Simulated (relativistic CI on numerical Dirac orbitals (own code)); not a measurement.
# What each ingredient does to the levels of Md⁸⁺

Base calculation: Dirac-Coulomb-Breit CI, separate exchange-only KLI orbitals for each configuration, a model potential for QED, unscaled Slater integrals.

CI space (outside the closed core [Xe] 4f14 5d10 6p6): 5f7 6s2, 5f9, 5f8 6s, 5f6 6s2 7s, 5f5 6s2 7s2, 5f7 7s2. Levels of other configurations are missing.

Variants: (1) P86 correlation estimate; (2) one mean potential for all configurations; (3) only the first configuration. Shifts of the energy above 5f7 6s2 8S°_7/2, in cm⁻¹, for the lowest level and the first level of each name with at least 55 % of one term (blank where a level changes its place among those of its configuration and J or its character, or is not in the variant):

```tsv
Level	Base	Δ(1)	Δ(2)	Δ(3)
5f7 6s2 8S°_7/2	0.0	0.0	0.0	0.0
5f7 6s2 6I°_17/2	41881.7	0.0	-381.3	+14.1
5f7 6s2 6I°_11/2	43382.8	0.0	-324.0	+9.8
5f7 6s2 6I°_13/2	45272.8	0.0	-282.8	+3.6
5f7 6s2 6I°_15/2	46214.5	0.0	-201.7	-4.3
5f7 6s2 6D°_1/2	55925.9	0.0	-45.3	-24.4
5f7 6s2 4N°_23/2	68690.1	0.0	-343.2	-1.2
5f7 6s2 4N°_21/2	71857.6	0.0	-288.7	-5.5
5f7 6s2 4L°_19/2	79644.4	0.0	-167.4	-23.7
```

At this charge configurations can still be misplaced by up to about 7 % of their energy. Terms inside the open d or f shell come out 10 to 20 % too wide with unscaled integrals. Levels and lines within the n = 5 or 6 shells can be off by up to 10 % or somewhat more, and those that change n by about 2 %, since core polarisation is missing.

Ionisation energy from the two ground configurations alone: base 140.312 eV; P86 correlation estimate 142.098 eV. The NIST ASD value (theoretical) is 143.9 eV. The gap of more than 2 % comes from missing correlation, or from a tabulated value that is itself an estimate.

LS names give the leading component of a level, which can be under half, so a name can repeat, a term be missing and a line seem to break the LS rules.

Cost: 4 timed runs behind this took 0.44 to 2.1 s of wall time each, on one thread (processor not recorded).
